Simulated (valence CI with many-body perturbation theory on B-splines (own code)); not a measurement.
The numbers below are computed, except where a source is named.
A CI+MBPT run for Rf90+

Method: valence CI with perturbative core correlation (CI+MBPT): four valence electrons over a frozen Dirac-Fock core [Ne], a basis of 5 s, 5 p, 3 d, 2 f functions for each j, with the one-electron correlation potential Σ1 (screened to all orders), the two-electron term Σ2, the three-electron term Σ3, Breit, model QED; selected single and double excitations, second order for the rest, scaled by the run's own slope (own B-spline code, finite nucleus).

Command, and the settings that its task file holds:

```sh
python run_cv.py task.json out
```

```
atom Rf  Z=104  mass_number=267  rms_radius_fm=5.9532
core [Ne]
valence 3s2 3p2
avg = 1
basis = S
breit = 1
cap = 10000
capref = 1200
cscale = 1
de = 0.0
dress = 0
eps = 2e-08
extrap = 1
h = 0.27
hh = 1
l2 = 3
lcore = 6
maxit = 60
n2 = 5
natural = 0
nlev = 20
nno = [2, 2, 1, 1, 0]
nroot = 26
nsp = [3, 3, 2, 1, 0]
pt2 = 1
qed = 1
rpa = 1
s1 = 1
s2 = 1
s3 = 1
screen = 1
tol = 2e-05
whole = 1
```

It took 7.4 s on 1 thread of Arm Neoverse V2, with other jobs on the host.

Log. The first blocks belong to the next ion, which gives the ionisation energy. Fields: 2J, parity (1 odd), roots, reference size, generating configurations, candidates as configurations/state functions, variational space P, stored matrix elements, Davidson steps; e2 is the range of second-order energies in hartree. The first line gives the box (bohr), its intervals, the orbitals and the steps of their self-consistent field. Window is the range of levels sought, series limit the energy at which the first omitted orbital would enter, core excitation an estimate of the first excitation out of the core, left out the lowest levels not solved, and shifts from estimates the range by which levels moved from their first estimate, all in cm⁻¹.

```
rmax 0.9 intervals 52 orbitals 25 references ['3s2 3p2', '3s2 3p 3d', '3s 3p3', '3s2 3d2', '3s 3p2 3d'] scf 2 t 0.6
2J=1 par=1 roots 2 ref 37 generators 2 cand 315/448 P 293/427 nnz 0 it 0
2J=1 par=1 roots 2 ref 37 generators 3 cand 164/224 P 320/466 nnz 0 it 0
   second order: generators 7 cand 229/325 e2 -0.00000 -0.00000
reference levels 514, estimated 119, window 34733019 1/cm; series limit 88858784, core excitation 130749050
2J=0 par=0 roots 3 ref 29 generators 6 cand 371/515 P 1053/1604 nnz 0 it 3
2J=0 par=0 roots 3 ref 29 generators 8 cand 431/668 P 1090/1680 nnz 0 it 4
   second order: generators 11 cand 394/592 e2 -0.00000 -0.00000
2J=2 par=0 roots 3 ref 51 generators 3 cand 348/1266 P 922/3057 nnz 1.2e+06 it 3
2J=2 par=0 roots 3 ref 51 generators 5 cand 542/2073 P 1006/3394 nnz 1.4e+06 it 4
   second order: generators 9 cand 664/2601 e2 -0.00000 -0.00000
2J=4 par=0 roots 5 ref 70 generators 7 cand 813/3642 P 1067/3594 nnz 1.4e+06 it 4
2J=4 par=0 roots 5 ref 70 generators 12 cand 823/4925 P 1242/4585 nnz 2.3e+06 it 4
   second order: generators 18 cand 648/3934 e2 -0.00001 -0.00000
2J=4 par=1 roots 7 ref 66 generators 10 cand 997/5348 P 1011/3587 nnz 1.4e+06 it 4
2J=4 par=1 roots 7 ref 66 generators 15 cand 834/4822 P 1235/4683 nnz 2.4e+06 it 4
   second order: generators 19 cand 610/3726 e2 -0.00000 -0.00000
2J=2 par=1 roots 6 ref 55 generators 9 cand 827/3556 P 1188/3575 nnz 1.4e+06 it 4
2J=2 par=1 roots 6 ref 55 generators 14 cand 630/2875 P 1246/3829 nnz 1.6e+06 it 4
   second order: generators 18 cand 572/2621 e2 -0.00000 -0.00000
2J=6 par=1 roots 4 ref 57 generators 7 cand 818/4784 P 1000/3573 nnz 1.5e+06 it 4
2J=6 par=1 roots 4 ref 57 generators 11 cand 753/4560 P 1124/4188 nnz 2e+06 it 4
   second order: generators 16 cand 629/3945 e2 -0.00000 -0.00000
2J=6 par=0 roots 2 ref 47 generators 4 cand 740/4315 P 801/3223 nnz 1.4e+06 it 3
2J=6 par=0 roots 2 ref 47 generators 5 cand 714/3966 P 920/3774 nnz 1.8e+06 it 4
   second order: generators 9 cand 705/3739 e2 -0.00001 -0.00000
2J=0 par=1 roots 3 ref 21 generators 6 cand 542/831 P 940/1416 nnz 0 it 3
2J=0 par=1 roots 3 ref 21 generators 7 cand 596/999 P 980/1469 nnz 0 it 3
   second order: generators 10 cand 556/946 e2 -0.00000 -0.00000
2J=8 par=0 roots 1 ref 34 generators 3 cand 488/2969 P 874/2934 nnz 1.1e+06 it 3
2J=8 par=0 roots 1 ref 34 generators 3 cand 393/2569 P 924/3192 nnz 1.3e+06 it 4
   second order: generators 7 cand 543/2819 e2 -0.00000 -0.00000
2J=8 par=1 roots 1 ref 38 generators 3 cand 470/2435 P 738/2623 nnz 9.4e+05 it 3
2J=8 par=1 roots 1 ref 38 generators 3 cand 412/2234 P 750/2690 nnz 9.9e+05 it 3
   second order: generators 6 cand 562/2795 e2 -0.00000 -0.00000
left out: unestimated 50409242, estimated 37001771, shifts from estimates -1 to 2
operators 0.3
```

The Davidson iterations converged. The settings are bad on purpose, so the numbers may not be properties of the ion.

No measured spectrum was set against this ion. As an estimate, large intervals hold to a few tenths of a per cent, small ones and those within an open d or f shell to about a per cent.

| Item | Value |
| --- | --- |
| Valence energy | -2383.628 hartree |
| Ionisation energy | 15753 eV (NIST: 15800 ± 300 eV (theoretical)) |
| Reference configurations for the orbitals | 3s2 3p2, 3s2 3p 3d, 3s 3p3, 3s2 3d2, 3s 3p2 3d |
| Radial orbitals | 25 |
| Box radius | 0.9262 bohr |
| Largest variational space | 4683 |
| Lowest levels | (3s^2 3p1/2^2) J=0 0.0, (3s^2 3p1/2 3p3/2) J=1 1966.3, (3s^2 3p1/2 3p3/2) J=2 1978.8, (3s 3p1/2^2 3p3/2) J=2 2268.5, (3s 3p1/2^2 3p3/2) J=1 2300.7, (3s^2 3p1/2 3d3/2) J=2 2305.7, (3s^2 3p1/2 3d3/2) J=1 2390.3, (3s 3p1/2^2 3d3/2) J=1 2615.9, (3s 3p1/2^2 3d3/2) J=2 2628.4, (3s^2 3p1/2 3d5/2) J=2 2726.1, (3s^2 3p1/2 3d5/2) J=3 2730.5, (3s 3p1/2^2 3d5/2) J=3 3029.4, (3s 3p1/2^2 3d5/2) J=2 3052.9, (3s^2 3p3/2^2) J=2 3959.5 eV |

Levels are named by their leading jj configuration (3d3/2^4 stands for four electrons in 3d with j = 3/2), which in mixed levels can hold well under half, so a name can repeat and another be missing.
